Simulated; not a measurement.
# Relative energies of C2H2OSe isomers

2 of its isomers, all singlets with charge 0: A = `OC1=C[Se]1`; B = `OC#C[SeH]`.

Shapes, held fixed at every level: PBE0-D4/def2-TZVP. Flexible molecules stand in one conformer, not always the lowest. Programs: an electronic-structure code.

A:

```xyz
6

O     0.0702    1.3147   -0.7403
C    -0.0015    0.1633   -0.1100
C     0.6075   -0.6988    0.6060
Se   -1.3005   -1.2442    0.2139
H    -0.7762    1.5031   -1.1594
H     1.4425   -1.1021    1.1437
```

B:

```xyz
6

O     1.9085   -0.7217    0.4072
C     0.6859   -0.3940    0.1140
C    -0.4713   -0.1175   -0.0717
Se   -2.2250    0.1336   -0.4806
H     2.5180   -0.3746   -0.2558
H    -2.3740    1.4101    0.2407
```

Electronic energies in kJ/mol, without zero-point or thermal terms.

**Question.** Which isomer should be the most stable, and roughly by how much?

**Answer.** B < A in rising energy, over a span of 13 kJ/mol, by CCSD(T)/def2-TZVPP. PBE-D4/def2-TZVPP puts A lowest. The B − A difference spans -32.6 to +3.7 kJ/mol over the levels. Relativity is left out for Se. Outer-core shells of Se are correlated in most correlated rows, in sets that cover them unevenly.

```csv
level,kind,B − A
PBE-D4/def2-TZVPP,GGA,+3.7
BHLYP-D4/def2-TZVPP,global hybrid,-18.4
r2SCAN0-D4/def2-TZVPP,global hybrid,-4.7
wB97M-V/def2-TZVPP,range-separated hybrid,-8.2
wB97X-V/def2-TZVPP,range-separated hybrid,-9.1
CCSD(T)/def2-SVP,coupled cluster or CI,-26.9
CCSD/def2-SVP,coupled cluster or CI,-32.6
CCSD(T)/def2-TZVPP,coupled cluster or CI,-12.9
```

Timing: 16 timed runs behind this (inputs of 6 atoms) needed 1.9 to 73 s of wall time each (median 4.6 s), on 2 threads of AMD EPYC 7B13 or Arm Neoverse V2. Among them: PBE-D4/def2-TZVPP single point (2 runs), 1.9 to 2 s each; PBE0-D4/def2-TZVP vibrational analysis (2 runs), 66 to 73 s each. Each time covers all that its run computed. The hosts were shared, so the times are rough. The program was a development build.
